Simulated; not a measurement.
A set of 12 reactions (group exchange), with CCSD(T)/CBS values in kJ/mol:

```
                                                                                      reaction      ΔE
                                     `B[O][Al]([OH])[F]` + `CCl` → `[OH][Al]([F])[Cl]` + `BOC`    -5.0
                                                       `CN(C)CCCN` + `BN` → `NBCCN` + `CN(C)C`   -30.2
                                                      `BrCI` + `FC[SiH3]` → `FC[SiH2]CI` + HBr   -75.6
                        `[F][Ga]([F])[O][SiH3]` + `C1=CCC1` → `[F][GaH][O][SiH3]` + `FC1C=CC1`   128.0
                                                `O[SiH2][SeH]` + `FCF` → `O[SiH2]C(F)F` + H₂Se    97.8
                        `C[SiH2][Al]([CH3])[OH]` + `C=CCCC` → `C/C=C/CCC` + `C[SiH2][AlH][OH]`    35.9
`[AlH2][CH2][SiH2][SeH]` + `[CH3][AlH][CH]=N` → `[CH3][AlH][C](=N)[SeH]` + `[AlH2][CH2][SiH3]`   105.9
                                     `[SeH][SnH2][SeH]` + `FBF` → `FB(F)[SeH]` + `[SeH][SnH3]`    38.0
              `[SiH3][SiH]1[O][AlH]1` + `C=C(O)BCl` → `C=C(O)B([SiH3])Cl` + `[O]1[AlH][SiH2]1`    24.5
                 `[OH][GeH]([F])[SiH2]Cl` + `OCCCCl` → `[OH][GeH]([F])[CH2]Cl` + `OCC[SiH2]Cl`   -13.5
                      `CC[O][Ti]([F])([F])[F]` + `CC#CC` → `CC#CCCC` + `[OH][Ti]([F])([F])[F]`   -21.7
                                                       `FBBr` + `COC(N)N` → `COB(F)Br` + `NCN`  -160.2
```

Gas-phase electronic energies from the program, PBE0-D4/def2-TZVP geometries. CCSD(T)/CBS adds triple-zeta CCSD(T) − MP2 to the extrapolated MP2 energy (def2 sets, frozen cores). This one scheme is used for every species. Functionals use def2-TZVPP. B3LYP here is the variant with VWN-RPA as its local correlation; programs differ in this. Elements past krypton have def2 core potentials. For Br, Ga, Ge, I, Se, Sn, Ti outer-core shells are correlated without core-valence functions, which leaves a few kJ/mol of doubt a bond. Scalar relativity is left out up to krypton. One conformer a species, not always the lowest. Close contacts that the SMILES don't draw, and that count in the energies: Se···Al 2.70 Å in `[AlH2][CH2][SiH2][SeH]`.

Q: Give the mean, mean absolute and largest difference (level minus CCSD(T)/CBS, kJ/mol) for: B3LYP-D4, ωB97X-V, ωB97M-V, B2PLYP, r2SCAN, B3LYP, HF/def2-TZVPP, MP2/def2-TZVPP, SCS-MP2/def2-TZVPP, CCSD/def2-TZVPP, CCSD(T)/def2-TZVPP, MP2/def2-QZVPP, SCS-MP2/def2-QZVPP, HF/CBS(def2). (Estimate.)

A: the program gave:
```
             level  mean  mean absolute  largest
          B3LYP-D4  -1.1            5.0    -14.3
           ωB97X-V  -1.6            4.0    -10.8
           ωB97M-V  -2.3            3.1     -9.6
            B2PLYP  -0.3            4.3    -13.3
            r2SCAN  -1.4            5.0    -12.3
             B3LYP  -1.0            7.5    -17.9
     HF/def2-TZVPP   0.1            4.5    -11.9
    MP2/def2-TZVPP   0.4            4.0     15.8
SCS-MP2/def2-TZVPP   0.2            4.0     11.9
   CCSD/def2-TZVPP  -1.0            2.5    -10.9
CCSD(T)/def2-TZVPP  -0.8            3.1    -11.3
    MP2/def2-QZVPP   1.0            3.6     13.8
SCS-MP2/def2-QZVPP   0.7            3.2     10.8
      HF/CBS(def2)   0.4            5.2    -12.5
```

The largest T1 diagnostic in the set is 0.023, for `[OH][Ti]([F])([F])[F]` (customary mark 0.02).

CCSD(T)/CBS is a level of theory with its own doubt, and the functionals carry their triple-zeta basis error, so these figures describe this set and don't rank the functionals.

Wall times of runs on species here (2 to 21 atoms): PBE0-D4/def2-TZVPP single point (48 runs), 0.45 to 15 s each on 2 to 4 threads, plus one NVIDIA H100 GPU for 4 of the runs; wB97X-V/def2-TZVPP single point (48 runs), 1.1 to 27 s each on 2 to 4 threads, plus one NVIDIA H100 GPU for 4 of the runs; wB97M-V/def2-TZVPP single point (48 runs), 1.5 to 35 s each on 2 to 4 threads, plus one NVIDIA H100 GPU for 4 of the runs; CCSD(T)/def2-QZVPP single point (8 runs), 3 to 46 s each on 2 threads, plus one NVIDIA H100 GPU for 2 of the runs; PBE0-D4/def2-TZVP relaxation (48 runs), 2.4 to 90 s each on 2 to 4 threads, plus one NVIDIA H100 GPU for 7 of the runs; PBE0-D4/def2-TZVP vibrational analysis (36 runs), 3.5 s to 4.7 min each on 2 to 4 threads, plus one NVIDIA H100 GPU for 3 of the runs. They ran on various AMD EPYC, Arm Neoverse and Intel Xeon processors (where recorded). Some hosts and some GPUs were shared, and the program was a development build.
